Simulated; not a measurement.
Values are calculated unless marked as measured or tabulated.
The tantalum ion Ta3+, 70 electrons, occupied as [Xe] 4f14 5d2.

Level of theory: Dirac Kohn-Sham, PBEsol, spin-unpolarised, spherical densities, point nucleus; open shells fill j = l - 1/2 first (a radial shooting solver on a logarithmic mesh with Libxc functionals).

Energy parts (hartree):
| part | energy |
|---|---|
| total | -15619.5353 |
| kinetic | 17536.8655 |
| electron-nucleus | -38894.5199 |
| Hartree | 6050.0125 |
| exchange-correlation | -311.8934 |

Orbitals (lengths in bohr, moments of r in powers of bohr):
orbital  occ.  eigenvalue (hartree)      <r^2>  small-component weight
1s1/2       2             -2472.583  0.0004788                7.56e-02
2s1/2       2             -425.3917   0.007318                1.71e-02
2p1/2       2             -406.5886   0.005235                1.72e-02
2p3/2       4             -359.9320   0.006438                1.55e-02
3s1/2       2             -98.22482    0.04788                5.60e-03
3p1/2       2             -89.87274    0.04400                5.55e-03
3p3/2       4             -79.82949    0.05063                5.08e-03
3d3/2       4             -65.73120    0.03933                4.97e-03
3d5/2       6             -63.54315    0.04116                4.84e-03
4s1/2       2             -20.82988     0.2379                1.84e-03
4p1/2       2             -17.38906     0.2459                1.75e-03
4p3/2       4             -15.07348     0.2820                1.57e-03
4d3/2       4              -9.42152     0.3097                1.38e-03
4d5/2       6              -8.99619     0.3235                1.33e-03
4f5/2       6              -1.97114     0.5066                9.14e-04
4f7/2       8              -1.89814     0.5248                8.93e-04
5s1/2       2              -3.69837      1.353                4.01e-04
5p1/2       2              -2.69583      1.657                3.28e-04
5p3/2       4              -2.36708      1.940                2.83e-04
5d3/2       2              -1.08237      3.810                1.44e-04
5d5/2       0              -1.05208      4.002                1.37e-04
6s1/2       0              -0.98969      8.057                7.70e-05
6p1/2       0              -0.76399      10.86                5.88e-05
6p3/2       0              -0.71460      12.24                5.36e-05

The highest occupied level is 5d3/2 at -29.453 eV. Summed over all electrons, <r^2> = 34.75 bohr^2, which gives a Langevin (diamagnetic) susceptibility term of -27.5 x 10^-6 cm^3/mol. For comparison, the ionisation energy in NIST's Atomic Spectra Database is 35 eV (theoretical). In exact Kohn-Sham theory the highest level is minus the ionisation energy, but local and semilocal functionals leave it too shallow, through self-interaction and a potential that decays too fast; potentials with the right tail come closer.

Beside tabulated values, note that spin-unpolarised runs miss the spin-polarisation part of the exchange energy of open shells.

Cost: the run behind this took 0.29 s of wall time on one thread (processor not recorded).
